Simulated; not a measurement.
Consider the redistribution: `C=[CH][GeH2][OH]` + `C#[C][SnH3]` → `C#[C][GeH2][OH]` + `C=[CH][SnH3]`.

Isolated molecules relaxed with PBE0-D4/def2-TZVP; ΔE leaves out vibrations. CBS: MP2 limit from def2 TZ/QZ plus the TZ coupled-cluster correction, frozen cores. Functionals use def2-TZVPP. B3LYP here is the variant with VWN-RPA as its local correlation; programs differ in this. def2 core potentials past Kr. For Ge, Sn outer-core shells are correlated without core-valence functions, which leaves a few kJ/mol of doubt a bond. Scalar relativity is left out up to krypton. Each species was taken in one conformer, which may not be the lowest.

```json
{"level": "PBE-D4", "ΔE (kJ/mol)": "10.2", "difference from CCSD(T)/CBS": "-0.7"}
{"level": "PBE0-D4", "ΔE (kJ/mol)": "11.3", "difference from CCSD(T)/CBS": "0.4"}
{"level": "B3LYP-D4", "ΔE (kJ/mol)": "10.7", "difference from CCSD(T)/CBS": "-0.2"}
{"level": "ωB97M-V", "ΔE (kJ/mol)": "12.8", "difference from CCSD(T)/CBS": "1.9"}
{"level": "PBE", "ΔE (kJ/mol)": "9.8", "difference from CCSD(T)/CBS": "-1.1"}
{"level": "r2SCAN", "ΔE (kJ/mol)": "11.3", "difference from CCSD(T)/CBS": "0.4"}
{"level": "B3LYP", "ΔE (kJ/mol)": "10.2", "difference from CCSD(T)/CBS": "-0.7"}
{"level": "HF/def2-TZVPP", "ΔE (kJ/mol)": "12.8", "difference from CCSD(T)/CBS": "1.9"}
{"level": "SCS-MP2/def2-TZVPP", "ΔE (kJ/mol)": "11.1", "difference from CCSD(T)/CBS": "0.2"}
{"level": "CCSD/def2-TZVPP", "ΔE (kJ/mol)": "12.2", "difference from CCSD(T)/CBS": "1.3"}
{"level": "CCSD(T)/def2-TZVPP", "ΔE (kJ/mol)": "12.2", "difference from CCSD(T)/CBS": "1.3"}
{"level": "HF/def2-QZVPP", "ΔE (kJ/mol)": "12.2", "difference from CCSD(T)/CBS": "1.3"}
{"level": "MP2/def2-QZVPP", "ΔE (kJ/mol)": "10.0", "difference from CCSD(T)/CBS": "-0.9"}
{"level": "SCS-MP2/def2-QZVPP", "ΔE (kJ/mol)": "10.2", "difference from CCSD(T)/CBS": "-0.7"}
{"level": "HF/CBS(def2)", "ΔE (kJ/mol)": "12.1", "difference from CCSD(T)/CBS": "1.2"}
{"level": "MP2/CBS(def2)", "ΔE (kJ/mol)": "9.7", "difference from CCSD(T)/CBS": "-1.2"}
{"level": "CCSD(T)/CBS", "ΔE (kJ/mol)": "10.9", "difference from CCSD(T)/CBS": "0"}
```

Largest T1 diagnostic among the species: 0.014.

CCSD(T)/CBS has its own doubt, a few kJ/mol and more with outer-core shells, so smaller differences from it don't rank the levels.

Wall times of runs on species here (7 to 10 atoms): PBE-D4/def2-TZVPP single point (4 runs), 1.5 to 3 s each on 2 to 4 threads; B3LYP-D4/def2-TZVPP single point (4 runs), 2.3 to 6 s each on 2 to 4 threads; wB97M-V/def2-TZVPP single point (4 runs), 5.5 to 14 s each on 2 to 4 threads; CCSD(T)/def2-QZVPP single point, 14 s on one NVIDIA H100 GPU, with 2 threads; PBE0-D4/def2-TZVP relaxation (4 runs), 8.5 to 29 s each on 2 to 4 threads; PBE0-D4/def2-TZVP vibrational analysis (3 runs), 55 s to 2.4 min each on 2 threads. They ran on Arm Neoverse V1 or Arm Neoverse V2 (where recorded). Some hosts and some GPUs were shared with other jobs. The program was a development build.
